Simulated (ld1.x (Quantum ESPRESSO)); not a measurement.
## Building the TM potential for iron (PBE, fully relativistic).

iron, norm-conserving Troullier–Martins (Kleinman–Bylander form), made with ld1.x (Quantum ESPRESSO) 7.5 (PBE, fully relativistic). Core [Ar], reference 3d6 4s0 4p0 (charge +2). Waves: 4p (bound, empty): rc 1.85 bohr; 3d (bound): rc 1.05 bohr; 4s (bound, empty): rc 1.85 bohr. Local part: the s channel. Core correction: a·sin(br)/r model core, default radius (core density twice the valence density).

Open shells are filled in proportion to 2j + 1 (rel_dist='average').

All-electron outer shells of the reference configuration (PBE, scalar-relativistic, ld1.x):

```json
{"shell": "3p", "level (eV)": "-78.51", "outermost node (bohr)": "0.30", "outermost maximum (bohr)": "0.72"}
{"shell": "3d", "level (eV)": "-25.72", "outermost node (bohr)": "–", "outermost maximum (bohr)": "0.71"}
{"shell": "4s", "level (eV)": "-20.20", "outermost node (bohr)": "1.00", "outermost maximum (bohr)": "2.18"}
{"shell": "4p", "level (eV)": "-14.30", "outermost node (bohr)": "1.08", "outermost maximum (bohr)": "2.60"}
```

Q: Does the generator finish with these settings?

A: No. ld1.x (Quantum ESPRESSO) 7.5 stopped with "run_pseudo: Errors in PS-KS equation": the pseudo-atom solver did not find the valence states with the expected number of nodes, which is the usual sign of a ghost state.

The calculation behind this lasted 0.45 s of wall time on one thread (processor not recorded).
